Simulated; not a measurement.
Values are calculated unless marked as measured or tabulated.
All-electron atom: the dubnium ion Db3+ in [Rn] 5f13.5 6d2 7s0.5 (fractional occupations, a model configuration). Code: a radial shooting solver on a logarithmic mesh with Libxc functionals. Model: Dirac Kohn-Sham, PBE, spin-unpolarised, spherical densities, finite nucleus; open shells fill j = l - 1/2 first; Fermi nuclear charge, rms radius 5.96 fm (estimated from 0.836 A^(1/3) + 0.57 fm).

Unscreened Slater integrals over Kohn-Sham orbitals (eV). Large and small components are both included. Empty in this configuration: 6d5/2.

F0(7s1/2,7s1/2): 9.3584
F0(7s1/2,6d3/2): 10.421
G2(7s1/2,6d3/2): 3.6543
F0(7s1/2,5f7/2): 11.805
G3(7s1/2,5f7/2): 0.64613
F0(7s1/2,5f5/2): 11.834
G3(7s1/2,5f5/2): 0.61957
F0(7s1/2,6d5/2): 10.261
G2(7s1/2,6d5/2): 3.9817
F0(6d3/2,6d3/2): 12.503
F2(6d3/2,6d3/2): 6.7040
F0(6d3/2,5f7/2): 15.467
F2(6d3/2,5f7/2): 4.8825
G3(6d3/2,5f7/2): 1.8193
G5(6d3/2,5f7/2): 1.4087
F0(6d3/2,5f5/2): 15.521
F2(6d3/2,5f5/2): 4.7626
G1(6d3/2,5f5/2): 2.0637
G3(6d3/2,5f5/2): 1.6949
F0(6d3/2,6d5/2): 12.174
F2(6d3/2,6d5/2): 6.5157
G2(6d3/2,6d5/2): 6.4927
G4(6d3/2,6d5/2): 4.3477
F0(5f7/2,5f7/2): 27.396
F2(5f7/2,5f7/2): 13.749
F4(5f7/2,5f7/2): 9.0577
F6(5f7/2,5f7/2): 6.6850
F0(5f7/2,5f5/2): 27.759
F2(5f7/2,5f5/2): 13.932
F4(5f7/2,5f5/2): 9.1825
G2(5f7/2,5f5/2): 13.901
G4(5f7/2,5f5/2): 9.1655
G6(5f7/2,5f5/2): 6.7672
F0(5f7/2,6d5/2): 14.774
F2(5f7/2,6d5/2): 4.4109
F4(5f7/2,6d5/2): 2.2179
G1(5f7/2,6d5/2): 1.8508
G3(5f7/2,6d5/2): 1.5329
G5(5f7/2,6d5/2): 1.1974
F0(5f5/2,5f5/2): 28.137
F2(5f5/2,5f5/2): 14.136
F4(5f5/2,5f5/2): 9.3246
F0(5f5/2,6d5/2): 14.821
F2(5f5/2,6d5/2): 4.2967
F4(5f5/2,6d5/2): 2.1284
G1(5f5/2,6d5/2): 1.6826
G3(5f5/2,6d5/2): 1.4244
G5(5f5/2,6d5/2): 1.1207
F0(6d5/2,6d5/2): 11.875
F2(6d5/2,6d5/2): 6.3755
F4(6d5/2,6d5/2): 4.2674

Cost: the calculation behind this needed 0.29 s on one thread (processor not recorded).
